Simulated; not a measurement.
Molecular dynamics of C2H6OSSi

Input file:

```yaml
crystal:
  periodic: [false, false, false]
  atoms:
    - { symbol: C, position_ang: [0.479038, 0.01581, 1.882324] }
    - { symbol: C, position_ang: [0.262469, 0.325193, 0.589995] }
    - { symbol: O, position_ang: [0.660656, 1.47691, 0.033647] }
    - { symbol: Si, position_ang: [-0.809632, -1.036515, -0.745834] }
    - { symbol: S, position_ang: [-0.023969, -0.112588, -2.562153] }
    - { symbol: H, position_ang: [0.03492, -0.882389, 2.316182] }
    - { symbol: H, position_ang: [1.115386, 0.642833, 2.513929] }
    - { symbol: H, position_ang: [0.626303, 1.384601, -0.942031] }
    - { symbol: H, position_ang: [-1.175599, -0.044053, 0.384174] }
    - { symbol: H, position_ang: [0.10649, -2.157101, -0.411613] }
    - { symbol: H, position_ang: [-1.21086, 0.330099, -3.03812] }
basis:
  gaussian: { orbitals: def2-SVP }
hamiltonian:
  xc: b3lyp
md:
  timestep: 0.5
  n_steps: 200
  ensemble: nve
  temperature: 300.0
  initial_velocities: maxwell_boltzmann
  seed: 6103
```

Run as:

```bash
$ dft run input.yaml --threads 2 --pin off --max-ram 3072MiB --backend cpu --events-out ev --progress --plain --runs-dir out
```

It starts at the highest image of a converged band. Of that band: Neighbouring images differ by up to 2.1 eV, so the band resolves the path poorly. A vibrational analysis at the climbing image gives one clearly imaginary mode, 1062i cm⁻¹: a first-order saddle point.

Output, in part (one step line in 7, the closing report, with atoms numbered from 0):

```
md step     0: t =     0.00 fs  T =   300.0 K  F+E_penalty+E_count = -22921.21493331 eV  E_kin = 0.349002 eV  conserved = -22920.86593131 eV  (29 SCF iters)
md step     7: t =     3.50 fs  T =   208.7 K  F+E_penalty+E_count = -22921.10776296 eV  E_kin = 0.242754 eV  conserved = -22920.86500867 eV  (31 SCF iters)
md step    14: t =     7.00 fs  T =   184.2 K  F+E_penalty+E_count = -22921.07936427 eV  E_kin = 0.214276 eV  conserved = -22920.86508804 eV  (31 SCF iters)
md step    21: t =    10.50 fs  T =   242.2 K  F+E_penalty+E_count = -22921.14712804 eV  E_kin = 0.281725 eV  conserved = -22920.86540292 eV  (32 SCF iters)
md step    28: t =    14.00 fs  T =   311.7 K  F+E_penalty+E_count = -22921.22816386 eV  E_kin = 0.362613 eV  conserved = -22920.86555059 eV  (33 SCF iters)
md step    35: t =    17.50 fs  T =   468.9 K  F+E_penalty+E_count = -22921.41070703 eV  E_kin = 0.545528 eV  conserved = -22920.86517920 eV  (31 SCF iters)
md step    42: t =    21.00 fs  T =   712.4 K  F+E_penalty+E_count = -22921.69455047 eV  E_kin = 0.828782 eV  conserved = -22920.86576809 eV  (30 SCF iters)
md step    49: t =    24.50 fs  T =   870.8 K  F+E_penalty+E_count = -22921.87842253 eV  E_kin = 1.012988 eV  conserved = -22920.86543408 eV  (30 SCF iters)
md step    56: t =    28.00 fs  T =   974.1 K  F+E_penalty+E_count = -22921.99909633 eV  E_kin = 1.133235 eV  conserved = -22920.86586174 eV  (30 SCF iters)
md step    63: t =    31.50 fs  T =   941.8 K  F+E_penalty+E_count = -22921.96203580 eV  E_kin = 1.095690 eV  conserved = -22920.86634562 eV  (32 SCF iters)
md step    70: t =    35.00 fs  T =   818.2 K  F+E_penalty+E_count = -22921.81657428 eV  E_kin = 0.951848 eV  conserved = -22920.86472622 eV  (32 SCF iters)
md step    77: t =    38.50 fs  T =   946.5 K  F+E_penalty+E_count = -22921.96703573 eV  E_kin = 1.101139 eV  conserved = -22920.86589695 eV  (32 SCF iters)
md step    84: t =    42.00 fs  T =   984.0 K  F+E_penalty+E_count = -22922.00970415 eV  E_kin = 1.144760 eV  conserved = -22920.86494366 eV  (31 SCF iters)
md step    91: t =    45.50 fs  T =  1026.5 K  F+E_penalty+E_count = -22922.05976390 eV  E_kin = 1.194183 eV  conserved = -22920.86558051 eV  (31 SCF iters)
md step    98: t =    49.00 fs  T =  1039.2 K  F+E_penalty+E_count = -22922.07445134 eV  E_kin = 1.208906 eV  conserved = -22920.86554508 eV  (30 SCF iters)
md step   105: t =    52.50 fs  T =  1029.4 K  F+E_penalty+E_count = -22922.06232704 eV  E_kin = 1.197544 eV  conserved = -22920.86478256 eV  (30 SCF iters)
md step   112: t =    56.00 fs  T =  1178.3 K  F+E_penalty+E_count = -22922.23693961 eV  E_kin = 1.370768 eV  conserved = -22920.86617188 eV  (30 SCF iters)
md step   119: t =    59.50 fs  T =  1213.2 K  F+E_penalty+E_count = -22922.27669302 eV  E_kin = 1.411393 eV  conserved = -22920.86529966 eV  (30 SCF iters)
md step   126: t =    63.00 fs  T =  1179.6 K  F+E_penalty+E_count = -22922.23817133 eV  E_kin = 1.372323 eV  conserved = -22920.86584786 eV  (30 SCF iters)
md step   133: t =    66.50 fs  T =  1048.8 K  F+E_penalty+E_count = -22922.08631047 eV  E_kin = 1.220093 eV  conserved = -22920.86621765 eV  (31 SCF iters)
md step   140: t =    70.00 fs  T =   887.5 K  F+E_penalty+E_count = -22921.89737793 eV  E_kin = 1.032448 eV  conserved = -22920.86493030 eV  (31 SCF iters)
md step   147: t =    73.50 fs  T =   940.3 K  F+E_penalty+E_count = -22921.95932190 eV  E_kin = 1.093843 eV  conserved = -22920.86547844 eV  (31 SCF iters)
md step   154: t =    77.00 fs  T =  1102.8 K  F+E_penalty+E_count = -22922.14952023 eV  E_kin = 1.282913 eV  conserved = -22920.86660728 eV  (32 SCF iters)
md step   161: t =    80.50 fs  T =  1095.9 K  F+E_penalty+E_count = -22922.13998743 eV  E_kin = 1.274930 eV  conserved = -22920.86505745 eV  (31 SCF iters)
md step   168: t =    84.00 fs  T =  1140.3 K  F+E_penalty+E_count = -22922.19296602 eV  E_kin = 1.326517 eV  conserved = -22920.86644874 eV  (31 SCF iters)
md step   175: t =    87.50 fs  T =  1084.0 K  F+E_penalty+E_count = -22922.12769735 eV  E_kin = 1.261011 eV  conserved = -22920.86668684 eV  (32 SCF iters)
md step   182: t =    91.00 fs  T =   929.6 K  F+E_penalty+E_count = -22921.94607836 eV  E_kin = 1.081402 eV  conserved = -22920.86467630 eV  (32 SCF iters)
md step   189: t =    94.50 fs  T =  1016.8 K  F+E_penalty+E_count = -22922.04943190 eV  E_kin = 1.182862 eV  conserved = -22920.86656964 eV  (32 SCF iters)
md step   196: t =    98.00 fs  T =  1056.8 K  F+E_penalty+E_count = -22922.09594137 eV  E_kin = 1.229422 eV  conserved = -22920.86651888 eV  (31 SCF iters)
md step   200: t =   100.00 fs  T =  1023.9 K  F+E_penalty+E_count = -22922.05700166 eV  E_kin = 1.191197 eV  conserved = -22920.86580429 eV  (29 SCF iters)
Total energy: -22922.05728486 eV, -842.3700680901 hartree
Atom 0 at     0.621757     0.577515     2.469999 Å, force    -0.195379    -0.261992     0.317560 eV/Å
Atom 1 at     0.553245     1.544531     1.551004 Å, force    -2.382891     0.428628    -1.483222 eV/Å
Atom 2 at     1.142403     1.537950     0.309230 Å, force     0.503262     0.087552     0.870309 eV/Å
Atom 3 at    -1.089141    -1.949589    -1.688976 Å, force     0.561904     0.443555    -0.316344 eV/Å
Atom 4 at    -0.222401    -0.129691    -2.512574 Å, force     0.100496    -0.428454     0.019568 eV/Å
Atom 5 at    -0.156607     0.538470     3.241749 Å, force     0.271155     0.371586     0.089162 eV/Å
Atom 6 at     1.280523    -0.292692     2.465765 Å, force     0.301933     0.160694    -0.316912 eV/Å
Atom 7 at     0.952986     2.375550    -0.135317 Å, force     0.075479    -0.115868     0.108513 eV/Å
Atom 8 at    -0.351453     2.263316     1.571140 Å, force     1.438179    -0.674323     0.441335 eV/Å
Atom 9 at     0.315267    -2.549473    -1.958182 Å, force    -0.327604    -0.082115     0.160412 eV/Å
Atom 10 at    -1.256825     0.731778    -2.489267 Å, force    -0.346534     0.070736     0.109619 eV/Å
Dipole moment:    -0.325395     0.363179    -0.054238 e Å
```

The run went to its last step. The conserved energy stayed within 0.14 meV per atom of its start (net change 0.012 meV per atom), so the integration is sound. The system heated up, since it started high on the potential surface and ran downhill. A run of 0.1 ps of so small a system gives no equilibrium averages. The orbitals stay closed-shell, which can raise the energy where a bond breaks towards radicals; this wasn't checked here.

The step under study would form C2–H9 and break Si4–H9. These pairs go: C2–H9 1.50 → 1.16 Å, Si4–H9 1.55 → 5.38 Å. In the last frame they stand as after the step (other bonds may differ from the relaxed reactants and products). Also parted: C2–Si4 2.19 → 5.04 Å. It ends as C2H4O + H2SSi. Pairs count as bonded within 1.25 times the sum of covalent radii (0.12 Å more for H–H).

Last frame:

```xyz
11
Properties=species:S:1:pos:R:3
C 0.622 0.578 2.470
C 0.553 1.544 1.551
O 1.142 1.538 0.309
Si -1.089 -1.950 -1.689
S -0.222 -0.130 -2.513
H -0.157 0.538 3.242
H 1.280 -0.293 2.466
H 0.953 2.376 -0.135
H -0.351 2.263 1.571
H 0.315 -2.550 -1.958
H -1.257 0.732 -2.489
```

Run time: 7.8 min on 2 threads of Arm Neoverse V2, on a shared host, peak memory 0.24 GiB.
